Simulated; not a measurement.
A geometry optimisation was started from the structure below. C2H9NSi (intended: SMILES C[C@H](N)[SiH3]), every atom displaced at random, sigma 0.30 A.

```xyz
13

C     -1.5823    -1.1899    -0.1873
C      0.1770     0.7302     0.6961
N     -1.3225     1.3913     0.3053
Si     1.6673     0.3117    -0.5912
H     -0.8078    -1.6296    -1.1861
H     -2.0351    -0.7232     0.4800
H     -0.4099    -2.1564    -0.2394
H      0.0879    -0.1278     1.0483
H      0.0448     2.5049     0.2903
H     -1.8546     1.0028     0.9350
H      1.4125    -0.0423    -1.8955
H      2.5378     1.3410     0.4904
H      2.0847    -1.4129    -0.1458
```
Charge 0, spin multiplicity 1.

### Question
Describe the outcome of relaxing it with B3LYP (VWN5)-D3(BJ)/def2-TZVP, restricted.

### Answer
After 16 energy evaluations the energy has fallen by 433.9 kcal/mol and the intended bonds are there. Against the start: Newly counted as bonds: C1–C2 (2.75 → 1.53 Å), C1–H5 (1.34 → 1.09 Å), C1–H7 (1.52 → 1.09 Å), N3–H9 (1.76 → 1.01 Å), Si4–H12 (1.73 → 1.49 Å), Si4–H13 (1.83 → 1.49 Å). The end point (C1): minimum.

Final geometry:
```xyz
13

C     -1.0165    -1.0571    -0.1437
C     -0.1372     0.0565     0.4233
N     -0.7811     1.3568     0.1763
Si     1.5671     0.0750    -0.4059
H     -1.1785    -0.9160    -1.2142
H     -1.9968    -1.0612     0.3443
H     -0.5668    -2.0393     0.0145
H      0.0140    -0.1471     1.4962
H     -0.2654     2.1144     0.6086
H     -1.7202     1.3724     0.5626
H      1.4234     0.1060    -1.8802
H      2.3240     1.2751     0.0341
H      2.3338    -1.1357    -0.0158
```

Another start of this set ends 43.5 kcal/mol lower at this level (C[SiH](C)N; Cs). Bonds are judged by distance (1.2 times the sum of covalent radii, 1.32 for bridging hydrogen, 1.5 where pieces are held stiffly; atoms across a flat four-ring of two O, N, S or halogen bridges, and doubly bridged s-block atoms, are not joined).
